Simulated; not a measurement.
Compare A (`B[SiH2]C=N`) with its isomer B (`B1NC[SiH2]1`).

Gas-phase electronic energies from the program, PBE0-D4/def2-TZVP geometries. CCSD(T)/CBS is the MP2 limit (def2-TZVPP, def2-QZVPP) plus CCSD(T) − MP2 in def2-TZVPP, frozen cores. Functionals use def2-TZVPP. B3LYP here is the variant with VWN-RPA as its local correlation; programs differ in this. Each species was taken in one conformer, which may not be the lowest. Close contacts that the SMILES don't draw, and that count in the energies: Si···N 2.39 Å in `B1NC[SiH2]1`.

(1) Which isomer does CCSD(T)/CBS put lower? Give the gap. (Best estimate.)

(2) Give E(B) − E(A) in kcal/mol with CCSD(T)/def2-TZVPP, MP2/def2-TZVPP, LDA (SPW92), PBE0-D4, B3LYP, HF/def2-TZVPP, r2SCAN-D4. (Best estimate.)

(3) Does the order hold for the free energy at 298.15 K (harmonic terms from PBE0-D4)? (Estimate.)

Largest T1 diagnostic: 0.014.

Answers

(1) The calculation gave: B, by 44.0 kcal/mol.

(2) Computed: CCSD(T)/def2-TZVPP -43.0, MP2/def2-TZVPP -46.7, LDA (SPW92) -55.6, PBE0-D4 -47.5, B3LYP -40.9, HF/def2-TZVPP -35.2, r2SCAN-D4 -44.7. None reverses the order clearly.

(3) The program gave: Yes: G(B) − G(A) = -38.4 kcal/mol, for one conformer each.

From PBE to PBE0 (25 % exact exchange), in def2-TZVPP and without D4, E(B) − E(A) moves by −2.1 kcal/mol. At CCSD(T), def2-SVP lies −1.8 kcal/mol from the extrapolated value and def2-TZVPP +1.0 kcal/mol.

Wall times of runs on species here (10 atoms): CCSD(T)/def2-SVP single point (2 runs), 2.6 to 3.3 s each; r2SCAN-D4/def2-TZVPP single point (2 runs), 4.5 to 6.5 s each; PBE0-D4/def2-TZVP relaxation (2 runs), 22 to 77 s each; PBE0-D4/def2-TZVP vibrational analysis (2 runs), 2 to 2.5 min each. They ran on 2 threads of Arm Neoverse V1 or Arm Neoverse V2. The hosts were shared with other jobs. The program was a development build.
